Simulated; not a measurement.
All-electron atom: Ts in [Rn] 5f14 6d10 7s2 7p5 (a chosen configuration; the ground configuration is not known). Calculated with a radial shooting solver on a logarithmic mesh with Libxc functionals: Dirac Kohn-Sham, AM05, spin-unpolarised, spherical densities, finite nucleus; open shells are shared between the two j in proportion to 2j + 1; Fermi nuclear charge, rms radius 6.13 fm (estimated from 0.836 A^(1/3) + 0.57 fm).

Normalised radial functions P(r) = r R(r) (large component), r in bohr:

| r | 7s1/2 | 7p1/2 |
|---|---|---|
| 0.0009565 | 0.0760 | 0.0237 |
| 0.001122 | 0.0804 | 0.0265 |
| 0.001317 | 0.0844 | 0.0295 |
| 0.001546 | 0.0880 | 0.0329 |
| 0.001814 | 0.0909 | 0.0367 |
| 0.002129 | 0.0928 | 0.0409 |
| 0.002498 | 0.0934 | 0.0457 |
| 0.002932 | 0.0922 | 0.0510 |
| 0.00344 | 0.0890 | 0.0569 |
| 0.004037 | 0.0831 | 0.0634 |
| 0.004738 | 0.0741 | 0.0704 |
| 0.005604 | 0.0608 | 0.0783 |
| 0.006577 | 0.0442 | 0.0860 |
| 0.007718 | 0.0236 | 0.0936 |
| 0.009057 | -0.0008 | 0.1005 |
| 0.01063 | -0.0281 | 0.1060 |
| 0.01247 | -0.0570 | 0.1089 |
| 0.01464 | -0.0850 | 0.1080 |
| 0.01718 | -0.1090 | 0.1015 |
| 0.02016 | -0.1247 | 0.0880 |
| 0.02365 | -0.1276 | 0.0659 |
| 0.02776 | -0.1133 | 0.0346 |
| 0.03257 | -0.0792 | -0.0052 |
| 0.03823 | -0.0260 | -0.0505 |
| 0.04486 | 0.0407 | -0.0953 |
| 0.05264 | 0.1089 | -0.1308 |
| 0.06178 | 0.1609 | -0.1462 |
| 0.0725 | 0.1769 | -0.1312 |
| 0.08508 | 0.1415 | -0.0804 |
| 0.09984 | 0.0530 | 0.0015 |
| 0.1172 | -0.0693 | 0.0962 |
| 0.1375 | -0.1841 | 0.1731 |
| 0.1613 | -0.2389 | 0.1971 |
| 0.1893 | -0.1935 | 0.1449 |
| 0.2222 | -0.0469 | 0.0212 |
| 0.2607 | 0.1481 | -0.1330 |
| 0.306 | 0.2977 | -0.2496 |
| 0.3591 | 0.3113 | -0.2626 |
| 0.4214 | 0.1554 | -0.1456 |
| 0.4945 | -0.1134 | 0.0653 |
| 0.5803 | -0.3680 | 0.2808 |
| 0.681 | -0.4751 | 0.3998 |
| 0.7991 | -0.3653 | 0.3580 |
| 0.9453 | -0.0486 | 0.1435 |
| 1.109 | 0.3331 | -0.1575 |
| 1.302 | 0.6628 | -0.4595 |
| 1.528 | 0.8498 | -0.6826 |
| 1.793 | 0.8692 | -0.7850 |
| 2.104 | 0.7547 | -0.7672 |
| 2.469 | 0.5701 | -0.6606 |
| 2.897 | 0.3777 | -0.5090 |
| 3.4 | 0.2192 | -0.3524 |
| 3.99 | 0.1104 | -0.2185 |
| 4.682 | 0.0475 | -0.1202 |
| 5.495 | 0.0172 | -0.0580 |
| 6.448 | 0.0051 | -0.0241 |
| 7.567 | 0.0012 | -0.0085 |
| 8.88 | 0.0002 | -0.0025 |
| 10.42 | 0.0000 | -0.0006 |

7s1/2: eigenvalue -23.961 eV, 6 radial nodes at r = 0.00901, 0.0408, 0.107, 0.231, 0.464, 0.965 bohr, <r> = 1.88 bohr, 90 % of the charge inside 2.70 bohr. 7p1/2: eigenvalue -12.532 eV, 5 radial nodes at r = 0.0319, 0.0996, 0.227, 0.472, 1.02 bohr, <r> = 2.20 bohr, 90 % of the charge inside 3.22 bohr.

Cost: the run behind this took 0.28 s on one thread (processor not recorded).
